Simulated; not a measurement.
A nudged elastic band was laid between two geometries of C₂H₆SSi₂ (11 atoms, charge 0, multiplicity 1).

Computed with RKS PBE0-D4/def2-mTZVP.

```json
{
  "movable images": "5",
  "climbing image": "yes",
  "spring": "5.0 eV/Å²",
  "optimiser": "quadratic models (default)",
  "start path": "IDPP",
  "force threshold": "0.03 eV/Å",
  "iteration limit": "60",
  "end points": "relaxed"
}
```

Image 0:

```xyz
11
Properties=species:S:1:pos:R:3
Si -1.952 0.026 0.609
Si 0.333 0.505 0.565
C 1.447 -0.783 -0.163
C 1.720 -0.100 -1.284
S 0.936 1.512 -1.291
H -2.738 1.280 0.777
H -2.331 -0.631 -0.670
H -2.266 -0.888 1.743
H 0.794 1.204 1.796
H 1.796 -1.779 0.074
H 2.324 -0.403 -2.135
```

Image 6:

```xyz
11
Properties=species:S:1:pos:R:3
Si -2.017 0.160 0.274
Si 0.225 0.789 0.108
C 1.488 -0.505 0.511
C 1.890 -0.692 -0.754
S 1.049 0.409 -1.892
H -2.445 0.157 1.702
H -2.881 1.110 -0.478
H -2.175 -1.207 -0.287
H 0.472 2.173 0.599
H 1.839 -1.051 1.376
H 2.621 -1.398 -1.139
```

What changes between the two ends?

No bond is made or broken. The dihedral H7–Si1–Si2–S5 goes from 49 to -72°. The two ends are copies of one structure, up to a mirror image or an exchange of like atoms.

What energy profile does the band end with?

It converged. The highest image is number 3 of 0 to 6, 0.059 eV above the ends, which have the same energy within 2 meV. A vibrational analysis at the climbing image gives one clearly imaginary mode, 116i cm⁻¹: a first-order saddle point.

```csv
image,path coordinate (Å),energy (eV),dihedral H7–Si1–Si2–S5 (°)
0,0.00,0.000,49
1,0.74,0.015,29
2,1.47,0.045,9
3,2.21,0.059,-11
4,2.95,0.043,-31
5,3.69,0.014,-52
6,4.44,0.000,-72
```

What is the geometry of the highest image?


```xyz
11
Properties=species:S:1:pos:R:3
Si -2.032 0.151 0.352
Si 0.246 0.718 0.258
C 1.484 -0.658 0.347
C 1.891 -0.549 -0.926
S 1.061 0.792 -1.780
H -2.768 1.107 1.224
H -2.621 0.191 -1.012
H -2.190 -1.219 0.911
H 0.541 1.950 1.041
H 1.829 -1.390 1.065
H 2.624 -1.150 -1.459
```

What are the harmonic wavenumbers there?

116i, 106, 125, 321, 386, 475, 511, 521, 534, 653, 688, 749, 772, 812, 883, 936, 937, 954, 1075, 1279, 1567, 2215, 2225, 2233, 2241, 3166, 3227 cm⁻¹.

The band took 5 iterations and roughly 90 core-seconds.

The run took 46 s on 2 threads of AMD EPYC 9R45 96-Core Processor (Zen 5), with other jobs on the host, peak memory 0.31 GiB.
